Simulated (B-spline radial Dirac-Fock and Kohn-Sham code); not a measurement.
Calculated with a radial atomic solver, using ΔSCF Dirac-Fock with Breit, self-energy and vacuum polarisation, finite nucleus, configuration average. Free neutral atoms up to Cf, the lines Kα1, Kβ1, Lα1, Lβ1, Lβ2, Lγ1, Lℓ and Mα1 where both subshells are closed (so no Lα of most 3d metals and no Mα of most lanthanides); Na, Y were not searched.

Q: Bi Lβ1 is computed at 13022.4 eV. Which of the searched lines of other elements lie within 118 eV and could overlap it in an energy-dispersive spectrum?

A: Th Lα1 at 12965.7 eV (-57); Pt Lγ1 at 12938.7 eV (-84); Cf Lℓ at 13137.2 eV (+115).
